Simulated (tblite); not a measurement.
Species: C₈H₁₀ (charge +1 and doublet state).
Z-matrix (Å and degrees, GFN2-xTB geometry), rows numbered from 1:
```
C 
C   1  1.3385
C   2  1.4891  1  122.21
C   3  1.4726  2  114.37  1   146.52
C   4  1.3591  3  122.26  2     1.35
C   5  1.4286  4  121.92  3     9.50
C   6  1.3556  5  121.61  4  -169.41
C   2  1.4993  1  122.86  3   179.58
H   1  1.0769  2  121.94  3  -175.81
H   1  1.0779  2  121.83  3     6.14
H   3  1.0969  2  111.67  1    20.28
H   3  1.1040  2  109.02  1   -93.78
H   4  1.0806  3  117.11  2  -175.00
H   5  1.0812  4  120.00  3  -167.20
H   7  1.0776  6  121.76  5   173.06
H   7  1.0780  6  121.54  5    -8.31
H   8  1.0892  2  111.42  1    -3.93
H   8  1.0957  2  108.79  1   115.11
```

Level: GFN2-xTB in tblite, geometry and Hessian alike; calculated harmonic values, unscaled, isolated species. Errors from tens to a few hundred cm⁻¹ against measured bands are possible. One conformer, not necessarily the lowest. Open shells enter through the occupations alone, without spin polarisation, and single modes of such species can be off by tens of per cent.

Harmonic wavenumbers (cm⁻¹): 89.5, 103.1, 260.1, 324.0, 377.9, 403.9, 437.6, 498.0, 518.9, 537.3, 583.1, 725.1, 747.1, 809.8, 873.4, 877.5, 887.8, 900.9, 910.0, 919.7, 948.7, 963.2, 1002.2, 1040.1, 1126.4, 1144.3, 1237.1, 1262.3, 1274.5, 1281.0, 1312.3, 1338.3, 1379.7, 1385.3, 1428.6, 1487.3, 1526.9, 1619.4, 2829.0, 2935.0, 2940.1, 3026.9, 3072.2, 3086.7, 3098.4, 3102.6, 3134.2, 3135.9.

A = 3259, B = 1985, C = 1336 MHz; mass 106.078 u (most abundant isotopes); point group C1, symmetry number 1; spin multiplicity 2.

**Question.** What is the zero-point energy?

**Answer.** ½Σν̃ = 32452 cm⁻¹ = 92.78 kcal/mol.

**Question.** What is S at 400 K and 1 bar for an ideal gas of classical rigid rotors and harmonic oscillators?

**Answer.** Translation 41.38, rotation 28.89, vibration 26.41, spin (R ln 2) 1.38: S = 98.1 cal/(mol K).

**Question.** And Cp and H(400 K) − H(0)?

**Answer.** Cp = 43.61 cal/(mol K), of which vibrations give 35.66 (their classical limit is 48 R = 95.4); H(400 K) − H(0) = 9.40 kcal/mol without the zero-point energy, 6.23 from vibrations.

**Question.** Blend soft modes into free rotors: weight 1/[1 + (100 cm⁻¹/ν̃)⁴] for the oscillator and the rest for a rotor with moment μB/(μ + B), μ = h/(8π²ν), B = 10⁻⁴⁴ kg m². What vibrational entropy results?

**Answer.** 25.41 cal/(mol K) in place of 26.41, which changes −T·S at 400 K by +0.40 kcal/mol.

**Question.** Which modes carry the vibrational entropy at 400 K?

**Answer.** 89.5 cm⁻¹: 4.25; 103.1 cm⁻¹: 3.97; 260.1 cm⁻¹: 2.19; 324.0 cm⁻¹: 1.79; 377.9 cm⁻¹: 1.52; 403.9 cm⁻¹: 1.41 cal/(mol K); the other 42 give 11.27 together.

Hindered rotation and anharmonicity are outside this model. Other conformers, if any are populated, would add a mixing term that is left out. The structure is chiral; the term R ln 2 for an equal mix with its mirror image is left out.

Time: 0.5 s. Hardware: one thread of an Arm Neoverse V2 (shared host). This covers the Hessian and the dipole derivatives.
